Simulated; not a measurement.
Species: the francium ion Fr+. Configuration: [Hg] 6p5 7p1 (not the ground configuration).

Method: Dirac Kohn-Sham, PBEsol, spin-unpolarised, spherical densities, point nucleus; open shells fill j = l - 1/2 first; computed with a radial shooting solver on a logarithmic mesh with Libxc functionals.

Energy parts (eV):
| part | energy |
|---|---|
| total | -661832.20 |
| kinetic | 789664.16 |
| electron-nucleus | -1689915.90 |
| Hartree | 250021.73 |
| exchange-correlation | -11602.20 |

Orbitals (lengths in bohr, moments of r in powers of bohr; r(max) is where P^2 peaks; r(90%) holds 90 % of the orbital's charge):
orbital,occ.,eigenvalue (eV),r(90%),r(max)
1s1/2,2,-101188.6,0.0272,0.008942
2s1/2,2,-18500.81,0.0968,0.05274
2p1/2,2,-17804.45,0.0843,0.03816
2p3/2,4,-14895.74,0.0970,0.04647
3s1/2,2,-4570.207,0.236,0.1486
3p1/2,2,-4255.008,0.228,0.1380
3p3/2,4,-3595.021,0.251,0.1546
3d3/2,4,-3086.839,0.226,0.1195
3d5/2,6,-2949.334,0.233,0.1239
4s1/2,2,-1112.933,0.502,0.3321
4p1/2,2,-973.6775,0.507,0.3288
4p3/2,4,-806.6160,0.557,0.3618
4d3/2,4,-582.2442,0.572,0.3509
4d5/2,6,-551.1742,0.588,0.3607
4f5/2,6,-257.7550,0.618,0.3120
4f7/2,8,-250.1350,0.626,0.3164
5s1/2,2,-231.1646,1.06,0.7047
5p1/2,2,-180.0391,1.13,0.7310
5p3/2,4,-144.1408,1.25,0.8044
5d3/2,4,-70.5526,1.49,0.8934
5d5/2,6,-65.5688,1.54,0.9195
6s1/2,2,-38.1332,2.49,1.574
6p1/2,2,-25.0321,2.88,1.758
6p3/2,3,-20.0296,3.25,1.969
7p1/2,1,-5.5071,7.74,4.948
7p3/2,0,-4.9170,8.39,5.432

The highest occupied level is 7p1/2 at -5.507 eV. The density falls to 0.001 e/bohr^3 at r = 4.82 bohr.

Cost: the calculation behind this took 0.16 s (wall time) on one thread (processor not recorded).
